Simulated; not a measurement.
`B[CH2][GaH2]` + `B1CN1` → `[GaH2][N]1BC1` + `BC` at 298.15 K and 1 bar (ligand exchange at a Ga–C bond).

Isolated molecules relaxed with PBE0-D4/def2-TZVP; ΔE leaves out vibrations. CBS: MP2 limit from def2 TZ/QZ plus the TZ coupled-cluster correction, frozen cores. This one scheme is used for every species. For Ga outer-core shells are correlated without core-valence functions, which leaves a few kJ/mol of doubt a bond. Scalar relativity is left out up to krypton.

```tsv
species	CCSD(T)/CBS energy (Eh)	H − E (kJ/mol)	S (J/(mol·K))
`B[CH2][GaH2]`	-1990.36717	175.9	325.1
`B1CN1`	-119.91915	153.4	254.8
`[GaH2][N]1BC1`	-2044.47092	169.3	320.6
`BC`	-65.83255	158.6	247.5
```

H − E and S are ideal-gas, rigid-rotor, harmonic terms from PBE0-D4/def2-TZVP, for one conformer and one mirror image of each species. 1 Eh = 2625.50 kJ/mol, R = 8.31446 J/(mol·K).

Question: By hand: ΔE, ΔH, ΔS and ΔG.

Answer: ΔE = (-2044.47092) + (-65.83255) − (-1990.36717) − (-119.91915) = -0.01715 Eh = -45.0 kJ/mol. Δ(H − E) = 169.3 + 158.6 − 175.9 − 153.4 = -1.4, so ΔH = -46.4 kJ/mol. ΔS = 320.6 + 247.5 − 325.1 − 254.8 = -11.8 J/(mol·K). ΔG = -46.4 − 298.15 × (-11.8)/1000 = -42.9 kJ/mol.

Question: By hand: the equilibrium constant, and the temperature at which ΔG would vanish if ΔH and ΔS stayed fixed.

Answer: log₁₀ K = −ΔG/(RT ln 10) = 7.5. ΔG = 0 at ΔH/ΔS = 3932 K, far beyond where these terms or the molecules hold.

The number of gas molecules stays the same, so ΔS is small and ΔH decides. A doubt of 5 kJ/mol in ΔE shifts log₁₀ K by 0.9 here. Other conformers and mirror images would add mixing entropy, several J/(mol·K) or more a flexible species. Modes under 60 cm⁻¹, often nearly free rotors, make the harmonic entropy too high. These are equilibria of isolated gas molecules and say nothing of rates. Largest T1 diagnostic: 0.014 (customary marks: 0.02 for closed shells, 0.045 for open ones).

Wall-clock times of runs on species here (7 to 9 atoms): PBE0-D4/def2-TZVP relaxation (4 runs), 7 to 68 s each; PBE0-D4/def2-TZVP vibrational analysis (4 runs), 29 s to 3.1 min each. They ran on 2 threads of various Arm Neoverse and Intel Xeon processors (where recorded). Some hosts were shared, and the program was a development build.
